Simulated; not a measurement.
The numbers below are computed, except where a source is named.
Neutral hassium, configuration [Hg] 5f14 6p5 6d7 7s2 (not the ground configuration). Code: a radial shooting solver on a logarithmic mesh with Libxc functionals. Model: Dirac Kohn-Sham, LDA (Slater exchange, Perdew-Wang correlation), spin-unpolarised, spherical densities, point nucleus; open shells fill j = l - 1/2 first.

Unscreened Slater integrals over Kohn-Sham orbitals (eV). Large and small components are both included. Empty in this configuration: 7p1/2.

| integral | value |
|---|---|
| F0(6d5/2,6d5/2) | 11.646 |
| F2(6d5/2,6d5/2) | 5.9939 |
| F4(6d5/2,6d5/2) | 3.9378 |
| F0(6d5/2,6d3/2) | 12.151 |
| F2(6d5/2,6d3/2) | 6.2569 |
| G2(6d5/2,6d3/2) | 6.2232 |
| G4(6d5/2,6d3/2) | 4.1030 |
| F0(6d5/2,7s1/2) | 9.9056 |
| G2(6d5/2,7s1/2) | 3.8779 |
| F0(6d5/2,5f7/2) | 14.966 |
| F2(6d5/2,5f7/2) | 4.1148 |
| F4(6d5/2,5f7/2) | 1.9976 |
| G1(6d5/2,5f7/2) | 1.4833 |
| G3(6d5/2,5f7/2) | 1.2778 |
| G5(6d5/2,5f7/2) | 1.0134 |
| F0(6d5/2,7p1/2) | 8.0882 |
| G3(6d5/2,7p1/2) | 1.8962 |
| F0(6d3/2,6d3/2) | 12.728 |
| F2(6d3/2,6d3/2) | 6.6174 |
| F0(6d3/2,7s1/2) | 10.179 |
| G2(6d3/2,7s1/2) | 3.5082 |
| F0(6d3/2,5f7/2) | 16.128 |
| F2(6d3/2,5f7/2) | 4.8244 |
| G3(6d3/2,5f7/2) | 1.6369 |
| G5(6d3/2,5f7/2) | 1.2864 |
| F0(6d3/2,7p1/2) | 8.2307 |
| G1(6d3/2,7p1/2) | 2.3727 |
| F0(7s1/2,7s1/2) | 8.9586 |
| F0(7s1/2,5f7/2) | 11.501 |
| G3(7s1/2,5f7/2) | 0.47803 |
| F0(7s1/2,7p1/2) | 7.6050 |
| G1(7s1/2,7p1/2) | 4.7429 |
| F0(5f7/2,5f7/2) | 30.280 |
| F2(5f7/2,5f7/2) | 15.319 |
| F4(5f7/2,5f7/2) | 10.156 |
| F6(5f7/2,5f7/2) | 7.5230 |
| F0(5f7/2,7p1/2) | 8.8814 |
| G4(5f7/2,7p1/2) | 0.23705 |
| F0(7p1/2,7p1/2) | 6.7473 |

Cost: the calculation behind this took 0.34 s on one thread (processor not recorded).
